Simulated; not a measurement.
Task: These are the eigenvalues of the occupied orbitals of an atom or ion with whole-number occupations (Ry). Method: non-relativistic Kohn-Sham, SCAN, spin-unpolarised, spherical densities, point nucleus; meta-GGA in the generalised Kohn-Sham scheme; computed with a radial shooting solver on a logarithmic mesh with Libxc functionals.

1s: -7393.203
2s: -1286.127
2p: -1244.009
3s: -327.1167
3p: -306.3714
3d: -267.7100
4s: -85.13648
4p: -75.51442
4d: -57.68090
4f: -33.18905
5s: -20.90556
5p: -17.17820
5d: -10.68938
6s: -5.29380
6p: -4.17966
5f: -3.40643

Which element is it, and in what charge state? The configuration may be excited.

Result: Z = 92, uranium, charge +4: U4+ in [Rn] 5f2. The list shows which subshells hold electrons but not how many an open one holds; the 1s level, -3696.6 hartree, gives Z - s = 86.0 by -(Z - s)^2/2, which with screening narrows Z to a few neighbours, and the depths of the outer levels then fix element, charge and occupations together.

Timing: the calculation behind this took 0.16 s of wall time on one thread (processor not recorded).
